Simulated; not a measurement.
Q: Isoelectronic series with 13 electrons, all held in the configuration [Ne] 3s2 3p1, which need not be the ground one along the series. All-electron calculation, Dirac Kohn-Sham, PBE, spin-unpolarised, spherical densities, point nucleus; open shells fill j = l - 1/2 first. Program: a radial shooting solver on a logarithmic mesh with Libxc functionals. Total energies (hartree) and orbital eigenvalues (Ry) (* marks an orbital that is empty in some or all of the ions):

ion    E (hartree)     3d3/2*     3p3/2*      3p1/2      3s1/2      2p3/2
Gd51+   -8586.7750  -314.7382  -327.6318  -341.4999  -351.1136  -787.8219
Hg67+  -14120.5226  -538.9168  -555.9673  -595.8146  -609.4760  -1310.620
Ra75+  -17576.3191  -674.8880  -694.1171  -757.6272  -773.7828  -1623.891
Cm83+  -21591.9642  -827.4042  -848.8823  -947.5066  -966.6400  -1972.632
Rf91+  -26291.0922  -997.0062  -1020.798  -1171.448  -1194.273  -2357.544
Cn99+  -31877.2031  -1184.279  -1210.429  -1439.104  -1466.754  -2779.265

Estimate the row of Hf59+.

A: E (hartree) -11142.9743; 3d3/2* -419.0075; 3p3/2* -433.9480; 3p1/2 -458.0496; 3s1/2 -469.5609; 2p3/2 -1032.137.

Timing: 7 timed runs behind this took 0.05 s of wall time each, on one thread (processor not recorded).
